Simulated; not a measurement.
Reactions of C2H8BNS, SMILES `CCB(N)S`.

Calculated with an electronic-structure code (gas phase, PBE0-D4/def2-TZVP geometries, no zero-point term in ΔE). CCSD(T)/CBS adds triple-zeta CCSD(T) − MP2 to the extrapolated MP2 energy (def2 sets, frozen cores). This one scheme is used for every species. DFT in def2-TZVPP. B3LYP here is the variant with VWN-RPA as its local correlation; programs differ in this. For Br, Ge outer-core shells are correlated without core-valence functions, which leaves a few kJ/mol of doubt a bond. Scalar relativity is left out up to krypton. Each species was taken in one conformer, which may not be the lowest.

| reaction | ωB97X-V (kJ/mol) | B3LYP-D4 (kJ/mol) | CCSD/CBS(def2) (kJ/mol) | PBE-D4 (kJ/mol) |
| --- | --- | --- | --- | --- |
| `CCB(N)S` + H₂S → `NB(S)S` + `CC` | -54 | -57 | -53 | -59 |
| `CCB(N)S` + HBr → `NB(S)Br` + `CC` | -74 | -76 | -76 | -76 |
| `CCB(N)S` + `[SiH3]OBS` → `CSBO[SiH3]` + `CB(N)S` | 1 | -1 | 3 | -3 |
| `CCB(N)S` + `[SH][GeH2][Cl]` → `NB(S)S` + `C[CH2][GeH2][Cl]` | 3 | 4 | 1 | 3 |

(1) Give the CCSD(T)/CBS values in the same order. (Estimate.)

Largest T1 diagnostic: 0.013, for `[SiH3]OBS`.

Answers

(1) The program gave: -54, -76, 1, 0 kJ/mol.

Wall times of runs on species here (2 to 13 atoms): PBE-D4/def2-TZVPP single point (11 runs), 0.2 to 4.3 s each; PBE0-D4/def2-TZVP vibrational analysis (10 runs), 2.9 s to 3.4 min each. They ran on 2 to 4 threads of AMD EPYC 7R13 or Arm Neoverse V1 (where recorded). Some hosts were shared with other jobs. The program was a development build.
